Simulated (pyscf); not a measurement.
## F–Mo(F)(F)(F)(SH)–SH (SMILES [F][Mo]([F])([F])([F])([SH])[SH]), singlet

Gas-phase minimum from PySCF at ωB97X-D3(BJ)/def2-SVP, one conformer. 

```
Mo
F 1 1.8211
F 1 1.8211 2 149.74
F 1 1.8626 2 84.04 3 67.13
F 1 1.8644 2 83.37 4 -131.49
S 1 2.3279 2 101.92 5 -77.17
H 6 1.3504 1 95.97 2 80.69
S 1 2.3298 2 101.67 5 -156.01
H 8 1.3475 1 106.51 2 99.78
```

Properties at ωB97X-D3(BJ)/def2-SVP:

| Quantity | Result |
|---|---|
| Harmonic wavenumbers, unscaled | 75, 150, 197, 245, 273, 282, 283, 306, 337, 374, 410, 445, 473, 603, 688, 715, 750, 830, 900, 2740, 2758 cm⁻¹ |
| Zero-point energy | 19.8 kcal/mol |
| Rotational symmetry number | 1 |
| Entropy of this conformer at 298 K and 1 atm, rigid rotor and harmonic oscillator, modes under 100 cm⁻¹ raised to 100 | 394.0 J/(mol K) |
| Dipole moment | 2.86 D |

Single-point totals, which compare only within one level:

| level | total energy (hartree) |
|---|---|
| ωB97X-D3(BJ)/def2-TZVP | -1265.60926 |
| PBE/def2-TZVP | -1264.90838 |
| r²SCAN/def2-TZVP | -1265.41208 |
| B3LYP-D3(BJ)/def2-TZVP | -1265.63346 |
| PBE0-D3(BJ)/def2-TZVP | -1264.88848 |
| M06-2X/def2-TZVP | -1265.22002 |
| ωB97M-D3(BJ)/def2-TZVP | -1265.64478 |

Soft torsions are taken as harmonic, which can shift the entropy by several J/(mol K). Elements past Kr carry the def2 core potentials, without spin-orbit coupling.
